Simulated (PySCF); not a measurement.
A GIAO shielding run with PySCF (density fitting, non-relativistic, gas phase) on SMILES C#CC[Si@H](OC)O[SiH2]C, C5H12O2Si2:

```
$ OMP_NUM_THREADS=1 python probes_run.py task.json out

{"job": {"kind": "nmr", "xc": "PBE0", "basis": "pcSseg-1"}, "charge": 0, "multiplicity": 1}
C     -0.855418     2.987034    -0.788314
C     -1.324408     2.063278    -0.187903
C     -1.862293     0.939486     0.531832
Si    -0.933035    -0.662261     0.110191
O     -1.492777    -1.704067     1.216505
C     -1.043121    -3.005981     1.456244
O      0.670450    -0.493938     0.276083
Si     2.049085     0.352694     0.074944
C      2.184842     0.927968    -1.724940
H     -0.465702     3.812446    -1.304535
H     -1.793996     1.142178     1.602973
H     -2.920006     0.835117     0.286791
H     -1.145892    -1.120248    -1.262927
H      0.047231    -3.039901     1.485104
H     -1.444836    -3.329248     2.417039
H     -1.396303    -3.678485     0.671286
H      2.019125     1.484059     1.003759
H      3.074639    -0.633674     0.430012
H      3.085302     1.511122    -1.890967
H      2.206910     0.084120    -2.409907
H      1.331282     1.545244    -1.993742
```

Hardware: 1 thread of an Arm Neoverse V1, shared host. The job also computes population analyses, field gradients.

Task: How large is the calculation?

Result: 86 electrons, 227 basis functions and 1223 auxiliary functions.

Task: How long does it take, and how much memory does it need?

Result: 47 s of wall time, with 15 SCF cycles and 5 response iterations; peak memory 1.1 GiB. Times on a shared host scatter by some tens of per cent.
